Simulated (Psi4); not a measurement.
Intended: H5AsSi, charge +1, doublet, at a GFN2-xTB geometry (a state made from the parent by changing its charge; the spin is typed, not shown lowest), HF/cc-pVDZ in Psi4.

Here is a job for Psi4.
```
memory 2 GB

molecule mol {
1 2
Si   -1.704726    0.108979    0.273784
As    0.822269   -0.038870   -0.188629
H    -2.207446   -0.828925   -0.733907
H    -1.917601    1.540678    0.041462
H    -1.708387   -0.347691    1.671795
H     1.178827   -1.338193    0.453419
H     1.385881    0.731116    0.959020
}

set {
  basis cc-pvdz
  reference uhf
}

Energy('scf')
print_variables()
```

The log (banner, timings and long lists left out):

```
Traceback (most recent call last):
  File "psi4", line 375, in <module>
  File "<string>", line 28, in <module>

NameError: name 'Energy' is not defined

Printing out the relevant lines from the Psithon --> Python processed input file:
    H     1.385881    0.731116    0.959020
    ""","mol")
    core.IO.set_default_namespace("mol")
    core.set_global_option("BASIS", "cc-pvdz")
    core.set_global_option("REFERENCE", "uhf")
--> Energy('scf')
    print_variables()

!--------------------------------!
!                                !
!  name 'Energy' is not defined  !
!                                !
!--------------------------------!
```

**Question.** Why isn't this the intended calculation, and what should change?

**Answer.** The driver's name is misspelt. The program stops before any SCF cycle: `NameError: name 'Energy' is not defined`. Mend: energy(...).
```diff
-Energy('scf')
+energy('scf')
 print_variables()
```
The mended run converges to -2525.12676 Eh.
